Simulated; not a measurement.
The iron ion Fe2+, 24 electrons, occupied as [Ar] 3d5.75 4f0.25 (fractional occupations, a model configuration).

Method: non-relativistic Kohn-Sham, B86b exchange with PBE correlation, spin-polarised, spherical densities, point nucleus; open shells are filled with parallel spins first; computed with a radial shooting solver on a logarithmic mesh with Libxc functionals.

Energy parts (hartree):
total: -1262.64377
kinetic: 1261.69821
electron-nucleus: -2985.56056
Hartree: 516.31931
exchange-correlation: -55.10073

Orbitals (lengths in bohr, moments of r in powers of bohr; <r^-3> diverges for s and p1/2):
| orbital | occ. | eigenvalue (hartree) | <r^-3> | <r^4> | <1/r> |
|---|---|---|---|---|---|
| 1s up | 1 | -255.6319 | - | 0.00005612 | 25.52 |
| 1s down | 1 | -255.6325 | - | 0.00005612 | 25.52 |
| 2s up | 1 | -30.44508 | - | 0.01293 | 5.460 |
| 2s down | 1 | -30.36733 | - | 0.01283 | 5.470 |
| 2p up | 3 | -26.37437 | 462.9 | 0.009645 | 5.413 |
| 2p down | 3 | -26.31643 | 464.4 | 0.009546 | 5.422 |
| 3s up | 1 | -4.23963 | - | 0.9607 | 1.726 |
| 3s down | 1 | -4.06512 | - | 0.9815 | 1.718 |
| 3p up | 3 | -3.04965 | 57.87 | 1.299 | 1.603 |
| 3p down | 3 | -2.87811 | 56.92 | 1.351 | 1.592 |
| 3d up | 5 | -1.12234 | 5.348 | 4.490 | 1.272 |
| 3d down | 0.75 | -0.96320 | 5.086 | 5.719 | 1.237 |
| 4f up | 0.25 | -0.18796 | 0.006780 | 4184 | 0.1617 |

The highest occupied level is 4f up at -5.115 eV. Spin moment in Bohr magnetons: 4.5. The electron density at the nucleus is 1.192e+04 e/bohr^3. Summed over all electrons, <r^2> = 28.79 bohr^2, which gives a Langevin (diamagnetic) susceptibility term of -22.8 x 10^-6 cm^3/mol. The spin density at the nucleus is -0.921 e/bohr^3 (1s -0.018, 2s -1.759, 3s 0.857), a Fermi contact field of -48.3 T. Virial ratio -V/T = 2.00075.

The run behind this took 0.24 s of wall time on one thread (processor not recorded).
